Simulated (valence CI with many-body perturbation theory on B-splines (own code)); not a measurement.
Forbidden lines of No XCVIII

Level of theory: configuration interaction combined with many-body perturbation theory (CI+MBPT): three valence electrons over a frozen Dirac-Fock core [He], a basis of 11 s, 11 p, 10 d, 8 f, 5 g, 2 h functions for each j, with the one-electron correlation potential Σ1 (screened to all orders), the two-electron term Σ2, the three-electron term Σ3, Breit, model QED; selected single and double excitations, second order for the rest, scaled by the run's own slope (own B-spline code, finite nucleus).

No measured spectrum was set against this ion. As an estimate, large intervals hold to a few tenths of a per cent, small ones and those within an open d or f shell to about a per cent.

Lines 51 to 100 of 108 in falling wavelength, among levels below 299160 × 10³ cm⁻¹, chosen from the decays that carry over 1 % of a level's rate. Wavelengths and rates use the calculated energies. Electric multipoles are in the length gauge, E1 and E2 with the static RPA response of the core. S is in atomic units (e²a₀⁴ for E2 and M2, e²a₀⁶ for E3), for M1 in squared Bohr magnetons. Weak lines are less certain than strong ones. Lines between different terms over intervals too small for the method are left out, as are lines whose strength nearly cancels. The highest levels of a list are the least certain.

Levels are named by their leading jj configuration (3d3/2^4 stands for four electrons in 3d with j = 3/2), which in mixed levels can hold well under half, so a name can repeat and another be missing. Letters in brackets count levels of one name in rising energy.

| λ vac (Å) | Upper | Lower | Type | A (s⁻¹) | S (a.u.) |
| --- | --- | --- | --- | --- | --- |
| 0.4722 | (2p1/2 2p3/2 3d3/2) J=5/2 [a] | (2s 2p1/2 2p3/2) J=1/2 | E2 | 2.98e+13 | 3.75e-06 |
| 0.4721 | (2s 2p1/2 3d3/2) J=3/2 [a] | (2s^2 2p1/2) J=1/2 | E2 | 2.50e+13 | 2.09e-06 |
| 0.4719 | (2p1/2 2p3/2 3d3/2) J=7/2 | (2s 2p1/2 2p3/2) J=3/2 [b] | E2 | 5.53e+13 | 9.24e-06 |
| 0.4714 | (2s 2p1/2 3d3/2) J=5/2 | (2s^2 2p1/2) J=1/2 | E2 | 7.63e+13 | 9.52e-06 |
| 0.4714 | (2s 2p1/2 4d5/2) J=7/2 | (2s^2 2p3/2) J=3/2 | E2 | 2.39e+13 | 3.98e-06 |
| 0.4711 | (2p1/2^2 3d3/2) J=3/2 | (2s 2p1/2^2) J=1/2 | E2 | 1.02e+14 | 8.45e-06 |
| 0.4702 | (2s 2p3/2 3d5/2) J=9/2 | (2s 2p1/2 2p3/2) J=5/2 | M2 | 7.91e+11 | 1.62e-07 |
| 0.4702 | (2s 2p3/2 3d5/2) J=9/2 | (2s 2p1/2 2p3/2) J=5/2 | E3 | 1.11e+11 | 1.79e-08 |
| 0.4699 | (2p1/2 2p3/2 3d3/2) J=5/2 [a] | (2s 2p1/2 2p3/2) J=5/2 | E2 | 2.75e+13 | 3.37e-06 |
| 0.4696 | (2p1/2 2p3/2 3d3/2) J=7/2 | (2s 2p1/2 2p3/2) J=5/2 | E2 | 3.90e+13 | 6.36e-06 |
| 0.4695 | (2s 2p3/2 3d5/2) J=9/2 | (2s 2p1/2 2p3/2) J=3/2 [a] | E3 | 2.35e+11 | 3.76e-08 |
| 0.4692 | (2p1/2 2p3/2 3d3/2) J=5/2 [a] | (2s 2p1/2 2p3/2) J=3/2 [a] | E2 | 3.96e+13 | 4.82e-06 |
| 0.4691 | (2p1/2 2p3/2 3d3/2) J=3/2 [a] | (2s 2p1/2 2p3/2) J=3/2 [a] | E2 | 7.32e+13 | 5.94e-06 |
| 0.4689 | (2p1/2 2p3/2 3d3/2) J=7/2 | (2s 2p1/2 2p3/2) J=3/2 [a] | E2 | 8.37e+12 | 1.36e-06 |
| 0.4689 | (2p1/2 2p3/2 3d3/2) J=1/2 [a] | (2s 2p1/2 2p3/2) J=3/2 [a] | E2 | 9.20e+13 | 3.72e-06 |
| 0.4688 | (2p1/2 2p3/2 3d3/2) J=1/2 [b] | (2s 2p1/2 2p3/2) J=5/2 | E2 | 9.86e+13 | 3.99e-06 |
| 0.4638 | (2p1/2^2 3p3/2) J=3/2 | (2s^2 2p1/2) J=1/2 | E2 | 2.02e+13 | 1.55e-06 |
| 0.4629 | (2s 2p1/2 3d5/2) J=5/2 [b] | (2s^2 2p1/2) J=1/2 | E2 | 1.06e+14 | 1.21e-05 |
| 0.4629 | (2s 2p3/2 3d5/2) J=5/2 [a] | (2s^2 2p3/2) J=3/2 | E2 | 5.83e+13 | 6.63e-06 |
| 0.4628 | (2p1/2 2p3/2 3d5/2) J=1/2 | (2s 2p1/2 2p3/2) J=3/2 [b] | E2 | 8.85e+13 | 3.36e-06 |
| 0.4628 | (2p1/2^2 3d5/2) J=5/2 | (2s 2p1/2^2) J=1/2 | E2 | 1.02e+14 | 1.16e-05 |
| 0.4627 | (2s 2p1/2 3d5/2) J=3/2 | (2s^2 2p1/2) J=1/2 | E2 | 1.11e+14 | 8.39e-06 |
| 0.4625 | (2s 2p3/2 3d5/2) J=3/2 [a] | (2s^2 2p3/2) J=3/2 | E2 | 1.24e+14 | 9.37e-06 |
| 0.4620 | (2s 2p3/2 3d5/2) J=1/2 | (2s^2 2p3/2) J=3/2 | E2 | 1.22e+14 | 4.57e-06 |
| 0.4620 | (2p1/2 2p3/2 3d5/2) J=7/2 [a] | (2s 2p1/2 2p3/2) J=5/2 | E2 | 6.56e+12 | 9.86e-07 |
| 0.4617 | (2p1/2 2p3/2 3d5/2) J=9/2 | (2s 2p1/2 2p3/2) J=5/2 | E2 | 1.04e+14 | 1.94e-05 |
| 0.4613 | (2p1/2 2p3/2 3d5/2) J=7/2 [a] | (2s 2p1/2 2p3/2) J=3/2 [a] | E2 | 9.40e+13 | 1.40e-05 |
| 0.4608 | (2p1/2^2 4f7/2) J=7/2 | (2s^2 2p3/2) J=3/2 | E2 | 1.75e+13 | 2.60e-06 |
| 0.4607 | (2s 2p3/2 3d5/2) J=7/2 [b] | (2s^2 2p3/2) J=3/2 | E2 | 5.65e+13 | 8.38e-06 |
| 0.4303 | (2p1/2^2 5f5/2) J=5/2 | (2p1/2^2 2p3/2) J=3/2 | E2 | 7.80e+12 | 6.17e-07 |
| 0.4302 | (2s 2p1/2 5f7/2) J=7/2 [a] | (2s 2p1/2 2p3/2) J=3/2 [b] | E2 | 9.37e+12 | 9.87e-07 |
| 0.4297 | (2s^2 5p3/2) J=3/2 | (2s^2 2p3/2) J=3/2 | E2 | 2.04e+12 | 1.07e-07 |
| 0.4296 | (2s 2p1/2 5f7/2) J=5/2 | (2s 2p1/2 2p3/2) J=1/2 | E2 | 2.24e+13 | 1.76e-06 |
| 0.4296 | (2p1/2^2 5f7/2) J=7/2 | (2p1/2^2 2p3/2) J=3/2 | E2 | 3.29e+13 | 3.44e-06 |
| 0.4296 | (2s 2p1/2 5f7/2) J=7/2 [b] | (2s 2p1/2 2p3/2) J=3/2 [b] | E2 | 1.89e+13 | 1.98e-06 |
| 0.4296 | (2s 2p1/2 5f7/2) J=5/2 | (2s 2p1/2 2p3/2) J=3/2 [b] | E2 | 7.29e+12 | 5.71e-07 |
| 0.4279 | (2s^2 5f5/2) J=5/2 | (2s^2 2p3/2) J=3/2 | E2 | 7.70e+12 | 5.92e-07 |
| 0.4277 | (2s 2p1/2 5f7/2) J=9/2 | (2s 2p1/2 2p3/2) J=5/2 | E2 | 3.24e+13 | 4.14e-06 |
| 0.4277 | (2s 2p1/2 5f7/2) J=7/2 [a] | (2s 2p1/2 2p3/2) J=3/2 [a] | E2 | 2.34e+13 | 2.39e-06 |
| 0.4277 | (2s 2p1/2 5f7/2) J=7/2 [b] | (2s 2p1/2 2p3/2) J=5/2 | E2 | 7.30e+12 | 7.46e-07 |
| 0.4272 | (2s^2 5f7/2) J=7/2 | (2s^2 2p3/2) J=3/2 | E2 | 3.26e+13 | 3.31e-06 |
| 0.3817 | (2s 2p1/2 4p3/2) J=5/2 | (2s 2p1/2^2) J=1/2 | E2 | 5.26e+12 | 2.28e-07 |
| 0.3801 | (2s^2 4p3/2) J=3/2 | (2s^2 2p1/2) J=1/2 | E2 | 6.49e+12 | 1.84e-07 |
| 0.3794 | (2s 2p1/2 4f5/2) J=5/2 [a] | (2s 2p1/2^2) J=1/2 | E2 | 1.98e+13 | 8.34e-07 |
| 0.3789 | (2s 2p1/2 4f5/2) J=5/2 [b] | (2s 2p1/2^2) J=1/2 | E2 | 2.61e+13 | 1.09e-06 |
| 0.3789 | (2s 2p1/2 4f5/2) J=3/2 | (2s 2p1/2^2) J=1/2 | E2 | 4.58e+13 | 1.28e-06 |
| 0.3773 | (2s^2 4f5/2) J=5/2 | (2s^2 2p1/2) J=1/2 | E2 | 3.67e+13 | 1.50e-06 |
| 0.3758 | (2s 2p1/2 4d3/2) J=5/2 | (2s^2 2p1/2) J=1/2 | E2 | 1.73e+13 | 6.95e-07 |
| 0.3757 | (2p1/2^2 4d3/2) J=3/2 | (2s 2p1/2^2) J=1/2 | E2 | 2.29e+13 | 6.12e-07 |
| 0.3734 | (2s 2p1/2 4d5/2) J=3/2 | (2s^2 2p1/2) J=1/2 | E2 | 2.86e+13 | 7.41e-07 |

Run time: the run behind this took 98 s of wall time on one thread of Arm Neoverse V1. The host was shared with other jobs, which can slow a run.
